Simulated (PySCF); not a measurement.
Ac⁶²⁺: ionisation energy

Ac⁶²⁺ [Ar] 3d9 (2D) → Ac⁶³⁺ [Ar] 3d8 (3F), as a difference of total energies. Calculation: PySCF 2.14, in an even-tempered Gaussian basis (17 s from 17 bohr⁻², ratio 2.5; 13 p from 23 bohr⁻², ratio 2.5; 7 d from 23 bohr⁻², ratio 2.5; 4 f from 92 bohr⁻², ratio 2.7; 3 g from 140 bohr⁻², ratio 2.7); scalar relativity by spin-free X2C-1e. Correlated levels: outer shells: [Ne] frozen; virtual orbitals above 40 to 60 times the deepest correlated orbital energy dropped. The calculations carry no spin-orbit coupling.

```tsv
method	ionisation energy (eV)
UHF	6990.9
LDA	6989.9
PBE	6988.5
PBE0	6989.8
r2SCAN	6988.3
TPSS	6986.7
B97-3	6990.5
MP2 (outer shells)	6992.7
SCS-MP2 (outer shells)	6992.5
```

Spin-orbit coupling is strong in these open shells (close to jj coupling). The scalar numbers leave it out and a first-order estimate fails, so it can dominate the gap to the real levels.

Breit and QED terms and the two-electron picture change are absent.

For comparison: 6923 ± 15 eV (theoretical estimate listed by NIST; NIST Atomic Spectra Database, ionization energies).
